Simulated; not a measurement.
CH2BO2, SMILES `O=C[B-]O` (singlet; the order of the spin states depends on the level; O–C–B–O torsion -102°, C–B–O–H torsion -175°) (charge -1, multiplicity 1). This singlet lies 0.13 eV below the relaxed triplet at the level frozen-core CCSD(T)/aug-cc-pVTZ // B3LYP-D3(BJ)/def2-TZVPD; other levels give the other order.

Cartesian coordinates (Å):
```xyz
6

O     -1.7790     1.0888     0.2585
C     -1.0028     0.1203     0.1171
B      0.4872    -0.0601     0.4244
O      1.4625    -0.0228    -0.5657
H     -1.4766    -0.8996    -0.0650
H      2.3086    -0.2266    -0.1693
```
Charge -1, spin multiplicity 1.

Frozen-core energies in aug-cc-pVDZ from the program at a geometry from B3LYP-D3(BJ)/def2-TZVPD; the HF reference has <S^2> = 0.00 (restricted, and unstable towards unrestricted orbitals) and the T1 diagnostic is 0.023.

```tsv
level	energy (Ha)
HF	-213.42541
MP2	-214.05078
CCSD	-214.06992
CCSD(T)	-214.09632
```

**Question.** Estimate the energies of CCSDT and CCSDT(Q), and give each level's difference from CCSDT(Q).

**Answer.** 
```
level     energy (Ha)  difference from CCSDT(Q) (mHa)
--------  -----------  ------------------------------
MP2        -214.05078                           49.28
CCSD       -214.06992                           30.13
CCSD(T)    -214.09632                            3.73
CCSDT      -214.09751                            2.54
CCSDT(Q)   -214.10005                            0.00
```
